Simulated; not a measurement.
Reactions of CH$_{6}$BClSi, SMILES `B[SiH](C)Cl`.

Calculated with an electronic-structure code (gas phase, PBE0-D4/def2-TZVP geometries, no zero-point term in ΔE). CBS: MP2 limit from def2 TZ/QZ plus the TZ coupled-cluster correction, frozen cores. This one scheme is used for every species. Functionals use def2-TZVPP. Elements past krypton have def2 core potentials. For Ge, Sn, Te outer-core shells are correlated without core-valence functions, which leaves a few kJ/mol of doubt a bond. Scalar relativity is left out up to krypton. One conformer a species, not always the lowest.

```tsv
reaction	PBE-D4 (kJ/mol)	MP2/CBS(def2) (kJ/mol)	ωB97M-V (kJ/mol)	CCSD/CBS(def2) (kJ/mol)	CCSD(T)/CBS(def2) (kJ/mol)
`B[SiH](C)Cl` + `CN[SiH2]N` → `BN[SiH2]NC` + `C[SiH2]Cl`	-162	-172	-172	-166	-167
`B[SiH](C)Cl` + `[SiH3]BCl` → `B[SiH](C)[SiH3]` + `ClBCl`	-31	-15	-16	-11	-15
`B[SiH](C)Cl` + `FC#C[CH2][GeH3]` → `BCC#CF` + `C[SiH](Cl)[GeH3]`	-59	-56	-59	-55	-55
`B[SiH](C)Cl` + HCl → `C[SiH](Cl)Cl` + BH₃	-109	-136	-128	-125	-124
`B[SiH](C)Cl` + `CC` → `B[SiH](C)CC` + HCl	112	118	114	114	113
`B[SiH](C)Cl` + `FC[CH](F)[SnH3]` → `B[SiH](Cl)[SnH3]` + `CC(F)CF`	-65	-48	-41	-33	-42
`B[SiH](C)Cl` + `C=NC=N` → `B[SiH](C)N=C` + `N=CCl`	91	95	93	95	95
`B[SiH](C)Cl` + `FC[SiH2][SiH3]` → `CC(F)[SiH2][SiH3]` + `B[SiH2]Cl`	34	35	33	32	32
`B[SiH](C)Cl` + H₂Te → `B[TeH]` + `C[SiH2]Cl`	-103	-116	-102	-104	-108
`B[SiH](C)Cl` + CH₄ → `B[SiH](C)C` + HCl	110	117	112	111	111
```

Largest T1 diagnostic: 0.015, for `B[TeH]`.

Wall-clock times of runs on species here (2 to 16 atoms): PBE-D4/def2-TZVPP single point (28 runs), 0.25 to 3.5 s each on 2 to 4 threads; CCSD(T)/def2-TZVPP single point (28 runs), 0.25 s to 12 min each on 2 to 4 threads, plus one NVIDIA H100 GPU for one of the runs. They ran on various AMD EPYC, Arm Neoverse and Intel Xeon processors (where recorded). Some hosts and some GPUs were shared with other jobs. The program was a development build.
